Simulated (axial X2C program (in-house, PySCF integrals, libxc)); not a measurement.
LvN⁻: from the spin-free to the two-component result

Calculated with an in-house all-electron X2C program for linear molecules (integrals from PySCF). Spin-free means the one-electron spin-free X2C Hamiltonian; two-component (2c) means X2C with spin–orbit coupling and atomic mean-field two-electron Coulomb and Gaunt terms, so the difference of the two also holds small scalar two-electron terms. Basis: Lv dyall-acv3z [15s17p12d9f1g], N dyall-av3z [7s7p3d2f] (cores contracted in-house); Gaussian nuclei, density fitting, unrestricted open shells. Masses: Lv 293 u (mass number), N 14.003 u.

Spin-free state: M_S = 1, Λ = 0 (beyond evenly filled blocks: π+α, π-α); fragments Lv- + N.

| level | Re (Å) | ωe (cm⁻¹) | μ (D) |
| --- | --- | --- | --- |
| PBE0 | 2.186 | 524.3 | -3.92 |
| CCSD | 2.214 | 507.2 | n/a |
| r2SCAN | 2.195 | 522.6 | -3.90 |

Correlated methods: 12 electrons correlated (number of frozen shells: Lv 6 s, 5 p, 4 d, 2 f; N 1 s), 278 virtual spin orbitals or spinors in MP2, 90 natural virtuals in coupled cluster.

Dipoles are positive if N is the positive end and refer to the centre of mass.

Two-component determinant lowest at the distance of the search:

Ω = 1 (⟨Sz⟩ = 1.19, ⟨Lz⟩ = -0.19 at HF); fragments Lv- + N.

```tsv
level	Re (Å)	ωe (cm⁻¹)	μ (D)
PBE0	2.389	323.3	-4.78
CCSD	2.419	349.9	n/a
r2SCAN	2.393	339.7	-4.50
```

Q: From the two tables, how do the constants change at the CCSD level (2c against spin-free)?

A: At the CCSD level Re increases by 0.205 Å and ωe decreases by 157.3 cm⁻¹.

The state is one determinant whose occupation by symmetry is held fixed; it was picked as the lowest of a PBE0 search that is not exhaustive. De is not given where an atomic determinant may have missed its ground term or J level, or where the truncated virtual space spoils (T). Density functionals use the spin component along the axis (collinear). CCSD ran in a truncated set of natural virtual spinors with an MP2 remainder; without triples it tends to underbind. Without a current term, density functionals place determinants with orbital angular momentum somewhat too high. With several unpaired electrons one determinant need not be a pure state. Open-shell Ω = 0 determinants with evenly filled partner blocks cannot be reached by this program, so the Ω shown need not be the lowest component. This is the Ω = 1 component of a π² triplet; the 0⁺ component is not one determinant and can lie lowest. The highest occupied level of some functionals is positive through self-interaction error; at Hartree–Fock it is bound. The determinant is spin-polarised beyond a pure state at some levels (its spin-free form has ⟨S²⟩ too high), which makes Re and μ there less reliable. The T1 diagnostic is large, a sign of multireference character. With the outer-core shells frozen, correlated bond lengths of heavy atoms tend to come out a few hundredths of an ångström too long.

Cost: 6 timed runs behind this (inputs of 2 atoms) took 25 s to 2 min of wall time each (median 38 s), on one thread of Arm Neoverse N1. The hosts were shared with other jobs, which can slow a run.
